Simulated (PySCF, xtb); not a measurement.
One start, two levels: Au2Cl2, start arrangement: two intended bridges, planar ring.

```xyz
4

Au    -0.5516    -1.1693    -1.2308
Au     0.5516     1.1693     1.2308
Cl    -0.0976     1.3606    -1.2489
Cl     0.0976    -1.3606     1.2489
```
Charge 0, spin multiplicity 1.

With GFN2-xTB (xtb) the first stationary point (minimum) lies 3.24 kcal/mol below the start; the network of the start is kept, and the end is planar, 4 bonds (2 Au with 2 neighbours, 2 Cl with 2 neighbours); point group D2h.

Question: What does PBE-D3(BJ)/def2-SVP with def2 ECPs, restricted, density fitting (PySCF) give from the same start?

Answer: The same connectivity: the first stationary point (minimum) lies 6.59 kcal/mol below the start; the network of the start is kept, and the end is planar, 4 bonds (2 Au with 2 neighbours, 2 Cl with 2 neighbours); point group D2h.
Distances (Å): Au1–Cl3 2.549, Au1–Cl4 2.549, Au2–Cl3 2.549, Au2–Cl4 2.549; angles (°): Cl3–Au1–Cl4 114.7, Cl3–Au2–Cl4 114.7, Au1–Cl3–Au2 65.3, Au1–Cl4–Au2 65.3. Spin–orbit coupling is left out, which matters for heavy atoms.
PBE-D3(BJ): Another start of this set ends 11.3 kcal/mol lower at this level (planar, 4 bonds (1 Au with 2 neighbours, 1 Au with 3 neighbours, 1 Cl with 1 neighbour, 1 Cl with 2 neighbours); Cs). Bonds are judged by distance (1.2 times the sum of covalent radii, 1.32 for bridging hydrogen, 1.5 where pieces are held stiffly; atoms across a flat four-ring of two O, N, S or halogen bridges, and doubly bridged s-block atoms, are not joined).
